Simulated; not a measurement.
Se4+, configuration [Ar] 3d10 4s1.5 4p0.5 (fractional occupations, a model configuration). Method: Dirac Kohn-Sham, OLYP, spin-unpolarised, spherical densities, finite nucleus; open shells are shared between the two j in proportion to 2j + 1; Fermi nuclear charge, rms radius 4.14 fm; computed with a radial shooting solver on a logarithmic mesh with Libxc functionals.

X-ray form factor f0, the Fourier transform of the density (f0(0) = 30):

sin(theta)/lambda (1/angstrom)  f0 (electrons)
0.05                                    29.738
0.1                                     28.994
0.15                                    27.872
0.2                                     26.506
0.25                                    25.013
0.3                                     23.483
0.4                                     20.496
0.5                                     17.734
0.6                                     15.266
0.8                                     11.363
1                                        8.830
1.25                                     7.053
1.5                                      6.072
2                                        4.773

Cost: the run behind this took 0.12 s of wall time on one thread (processor not recorded).
